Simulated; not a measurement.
Values are calculated unless marked as measured or tabulated.
Lr9+, 94 electrons, occupied as [Rn] 5f8.

Code: a radial shooting solver on a logarithmic mesh with Libxc functionals. Model: Dirac Kohn-Sham, PBE, spin-unpolarised, spherical densities, point nucleus; open shells are shared between the two j in proportion to 2j + 1.

Energy parts (hartree):
| part | energy |
|---|---|
| total | -37763.0725 |
| kinetic | 50237.8123 |
| electron-nucleus | -100682.1536 |
| Hartree | 13270.0578 |
| exchange-correlation | -588.7890 |

Orbitals (lengths in bohr, moments of r in powers of bohr):
orbital     occ.  eigenvalue (hartree)   <1/r>      <r>  small-component weight
1s1/2          2             -5659.642   154.8  0.01138                1.68e-01
2s1/2          2             -1110.345   40.21  0.04689                4.06e-02
2p1/2          2             -1073.595   39.96  0.03730                4.07e-02
2p3/2          4             -822.0245   26.01  0.04919                3.25e-02
3s1/2          2             -294.3303   14.34   0.1231                1.41e-02
3p1/2          2             -277.8355   14.19   0.1149                1.41e-02
3p3/2          4             -218.1614   10.47   0.1361                1.16e-02
3d3/2          4             -193.6686   10.38   0.1165                1.15e-02
3d5/2          6             -182.5211   9.734   0.1225                1.10e-02
4s1/2          2             -84.02604   6.133   0.2650                5.35e-03
4p1/2          2             -76.39881   6.003   0.2618                5.24e-03
4p3/2          4             -59.96863   4.734   0.3017                4.30e-03
4d3/2          4             -48.37716   4.564   0.2945                4.08e-03
4d5/2          6             -45.52255   4.336   0.3057                3.88e-03
4f5/2          6             -30.26266   4.107   0.2869                3.53e-03
4f7/2          8             -29.45472   4.022   0.2922                3.45e-03
5s1/2          2             -24.11514   2.806   0.5330                1.92e-03
5p1/2          2             -20.91580   2.688   0.5470                1.81e-03
5p3/2          4             -16.48518   2.206   0.6266                1.45e-03
5d3/2          4             -11.87661   2.003   0.6733                1.24e-03
5d5/2          6             -11.21019   1.914   0.6981                1.17e-03
6s1/2          2              -7.67509   1.273    1.084                5.74e-04
6p1/2          2              -6.56080   1.177    1.157                5.05e-04
5f5/2    3.42857              -5.90864   1.539   0.8409                7.94e-04
5f7/2    4.57143              -5.78121   1.508   0.8564                7.69e-04
6p3/2          4              -5.56104  0.9932    1.323                3.98e-04

The highest occupied level is 6p3/2 at -151.32 eV. Summed over all electrons, <r^2> = 31.95 bohr^2, which gives a Langevin (diamagnetic) susceptibility term of -25.3 x 10^-6 cm^3/mol. For comparison, the ionisation energy in NIST's Atomic Spectra Database is 165 eV (theoretical). In exact Kohn-Sham theory the highest level is minus the ionisation energy, but local and semilocal functionals leave it too shallow, through self-interaction and a potential that decays too fast; potentials with the right tail come closer. The density falls to 0.001 e/bohr^3 at r = 2.64 bohr.

Beside tabulated values, note that spin-unpolarised runs miss the spin-polarisation part of the exchange energy of open shells.

Cost: the run behind this took 0.19 s (wall time) on one thread (processor not recorded).
